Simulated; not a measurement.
Fr I, 87 electrons, occupied as [Rn] 6d1 (not the ground configuration).

Method: Dirac Kohn-Sham, LDA (Slater exchange, Perdew-Wang correlation), spin-unpolarised, spherical densities, finite nucleus; open shells are shared between the two j in proportion to 2j + 1; Fermi nuclear charge, rms radius 5.6951 fm; computed with a radial shooting solver on a logarithmic mesh with Libxc functionals.

Energy parts (hartree):
total: -24305.7554
kinetic: 28926.0569
electron-nucleus: -62030.1613
Hartree: 9218.5134
exchange-correlation: -420.1645

Orbitals (lengths in bohr, moments of r in powers of bohr):
orbital	occ.	eigenvalue (hartree)	<1/r>	<r^4>
1s1/2	2	-3712.596	111.2	2.633e-07
2s1/2	2	-678.6330	27.80	0.00003672
2p1/2	2	-653.8171	27.78	0.00002129
2p3/2	4	-547.0339	21.36	0.00003697
3s1/2	2	-167.3697	10.16	0.001314
3p1/2	2	-155.9758	10.08	0.001124
3p3/2	4	-131.7514	8.394	0.001683
3d3/2	4	-113.0914	8.299	0.001083
3d5/2	6	-108.0383	7.939	0.001218
4s1/2	2	-40.46113	4.344	0.02767
4p1/2	2	-35.40145	4.238	0.02859
4p3/2	4	-29.26370	3.652	0.04172
4d3/2	4	-21.03316	3.466	0.04567
4d5/2	6	-19.89071	3.340	0.05089
4f5/2	6	-9.11869	3.044	0.06268
4f7/2	8	-8.83850	2.996	0.06622
5s1/2	2	-8.12805	1.877	0.5625
5p1/2	2	-6.26127	1.763	0.7081
5p3/2	4	-4.93629	1.547	1.062
5d3/2	4	-2.23605	1.301	2.188
5d5/2	6	-2.05253	1.254	2.499
6s1/2	2	-1.06393	0.7442	17.99
6p1/2	2	-0.59703	0.6337	35.46
6p3/2	4	-0.42705	0.5446	62.87
6d3/2	0.4	-0.02612	0.2151	6125
6d5/2	0.6	-0.02299	0.1961	8248

The highest occupied level is 6d5/2 at -0.626 eV. Summed over all electrons, <r^2> = 123.9 bohr^2, which gives a Langevin (diamagnetic) susceptibility term of -98.1 x 10^-6 cm^3/mol. The electron density at the nucleus is 4.069e+06 e/bohr^3.

Run time: the run behind this took 0.27 s of wall time on one thread (processor not recorded).
